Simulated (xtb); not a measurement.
xtb input (GFN2-xTB):

```bash
xtb mol.xyz --gfn 2 --ohess tight --chrg -1 --uhf 0
```
mol.xyz:
```
11

Si     2.12485021    -0.58484359    -0.38401937
C      0.29305882    -0.03854900    -0.02299951
C     -0.87386596    -0.91935947     0.04763431
C     -1.95379362    -0.20401790     0.20060693
O     -1.65980367     1.14421441     0.23087316
C     -0.27536214     1.16845528     0.08008616
H      2.69215990     0.76757492    -0.19303244
H      2.43940353    -1.18372161     0.98100705
H     -0.84784574    -2.04808595     0.05399965
H     -3.04514307    -0.40031505     0.32614774
H      0.13871188     2.16872345     0.08667003
```

End of the output:

```
           -------------------------------------------------
          | TOTAL ENERGY              -17.008770130006 Eh   |
          | TOTAL ENTHALPY            -16.930024692670 Eh   |
          | TOTAL FREE ENERGY         -16.966830785113 Eh   |
          | GRADIENT NORM               0.000323082445 Eh/α |
          | HOMO-LUMO GAP               1.396502923402 eV   |
           -------------------------------------------------

------------------------------------------------------------------------
------------------------------------------------------------------------
 total:
 SCF:
 ANC optimizer:
Note: The following floating-point exceptions are signalling: IEEE_UNDERFLOW_FLAG IEEE_DENORMAL
normal termination of xtb
 analytical hessian:
```
